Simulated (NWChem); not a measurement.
System: AlH3SCl2; SMILES of its parts S.[Cl][AlH][Cl]

The following NWChem deck was run.

```
start job
memory heap 200 mb stack 900 mb global 1100 mb
geometry units angstroms noautoz
  Al     0.298806     0.229862     0.684940
  H      0.113905     0.132207     2.243637
  Cl    -0.291026     2.007519    -0.337859
  Cl     1.905806    -0.861047    -0.208466
  S     -1.686836    -1.214438    -0.064698
  H     -1.438029    -1.188395    -1.391218
  H     -1.145972    -2.440379     0.102782
end
basis spherical
  Al library def2-svp
  H library def2-svp
  Cl library def2-svp
  S library def2-svp
end
dft
  xc xtpss03 ctpss03
  iterations 150
  mulliken
end
task dft energy
```

NWChem printed, in part:

```
             Northwest Computational Chemistry Package (NWChem) 7.3.0
             --------------------------------------------------------

 C1  symmetry detected

                             Geometry "geometry" -> ""
                             -------------------------

 Output coordinates in angstroms (scale by  1.889725989 to convert to a.u.)

  No.       Tag          Charge          X              Y              Z
 ---- ---------------- ---------- -------------- -------------- --------------
    1 Al                  13.0000     0.32931145    -0.08856116     0.70116721
    2 H                    1.0000     0.08602145    -0.04901342     2.25439197
    3 Cl                  17.0000     1.40231820     1.49844733    -0.23912239
    4 Cl                  17.0000     0.48747190    -1.99933906    -0.24467571
    5 S                   16.0000    -2.00402199     0.61336305    -0.10728268
    6 H                    1.0000    -1.78573834     0.47253730    -1.43195578
    7 H                    1.0000    -2.64341161    -0.57087811     0.00348075

 Effective nuclear repulsion energy (a.u.)     315.2025466770

                                 NWChem DFT Module
                                 -----------------

 Summary of "ao basis" -> "ao basis" (spherical)
 ------------------------------------------------------------------------------
       Tag                 Description            Shells   Functions and Types
 ---------------- ------------------------------  ------  ---------------------
 Al                         def2-svp                 8       18   4s3p1d
 H                          def2-svp                 3        5   2s1p
 Cl                         def2-svp                 8       18   4s3p1d
 S                          def2-svp                 8       18   4s3p1d

            General Information
            -------------------
          SCF calculation type: DFT
          Wavefunction type:  closed shell.
          No. of atoms     :     7
          No. of electrons :    66
           Alpha electrons :    33
            Beta electrons :    33
          Charge           :     0
          Spin multiplicity:     1
          Use of symmetry is: off; symmetry adaption is: off
          Maximum number of iterations: 150
          AO basis - number of functions:    87
                     number of shells:    41
          Convergence on energy requested:  1.00D-06
          Convergence on density requested:  1.00D-05
          Convergence on gradient requested:  5.00D-04

              XC Information
              --------------
                  TPSS metaGGA Exchange Functional  1.000
             TPSS03 metaGGA Correlation Functional  1.000

             Grid Information
             ----------------
          Grid used for XC integration:  medium
          Radial quadrature: Mura-Knowles
          Angular quadrature: Lebedev.
          Tag              B.-S. Rad. Rad. Pts. Rad. Cut. Ang. Pts.
          ---              ---------- --------- --------- ---------
          Al                  1.25       88          10.0       590
          H                   0.35       45          11.0       434
          Cl                  1.00       88          11.0       590
          S                   1.00       88          10.0       590
          Grid pruning is: on
          Number of quadrature shells:   487
          Spatial weights used:  Erf1

      Superposition of Atomic Density Guess
      -------------------------------------

 Sum of atomic energies:       -1559.28361108

      Non-variational initial energy
      ------------------------------

 Total energy =   -1559.995581
 1-e energy   =   -2786.066224
 2-e energy   =     910.868096
 HOMO         =      -0.341476
 LUMO         =       0.061647

     ---------------------------------------------
      Total Density - Mulliken Population Analysis
     ---------------------------------------------

    Atom       Charge   Shell Charges
 -----------   ------   -------------------------------------------------------
    1 Al  13    12.01   2.00  1.99  0.83  0.11  5.93  0.57  0.42  0.17
    2 H    1     1.21   0.71  0.49  0.01
    3 Cl  17    17.53   2.00  1.99  1.23  0.72  5.94  2.20  3.44  0.01
    4 Cl  17    17.54   2.00  1.99  1.23  0.72  5.94  2.20  3.44  0.01
    5 S   16    16.14   2.00  1.99  1.17  0.62  5.94  1.73  2.66  0.03
    6 H    1     0.79   0.57  0.19  0.03
    7 H    1     0.79   0.57  0.19  0.03

   convergence    iter        energy       DeltaE   RMS-Dens  Diis-err
 ---------------- ----- ----------------- --------- --------- ---------
 d= 0,ls=0.0,diis     1  -1562.5101535608 -1.88D+03  1.49D-02  5.01D-01
 d= 0,ls=0.0,diis     2  -1562.5084391786  1.71D-03  9.83D-03  4.04D-01
 d= 0,ls=0.0,diis     3  -1562.5668966916 -5.85D-02  2.54D-03  4.63D-02
 d= 0,ls=0.0,diis     4  -1562.5738353987 -6.94D-03  4.09D-04  1.57D-03
 d= 0,ls=0.0,diis     5  -1562.5741131483 -2.78D-04  7.78D-05  2.89D-05
  Resetting Diis
 d= 0,ls=0.0,diis     6  -1562.5741177551 -4.61D-06  2.21D-05  3.02D-06
 d= 0,ls=0.0,diis     7  -1562.5741181681 -4.13D-07  1.04D-05  1.54D-07
 d= 0,ls=0.0,diis     8  -1562.5741181544  1.37D-08  5.84D-06  2.48D-07

         Total DFT energy =    -1562.574118154378
      One electron energy =    -2788.150218894553
           Coulomb energy =     1012.461650196482
    Exchange-Corr. energy =     -102.088096133310
 Nuclear repulsion energy =      315.202546677003

 Numeric. integr. density =       66.000009447881

                       DFT Final Molecular Orbital Analysis
                       ------------------------------------

[...]
```

Level: TPSS/def2-SVP. Structure relaxed at the B3LYP/6-31G* (spherical d) level.
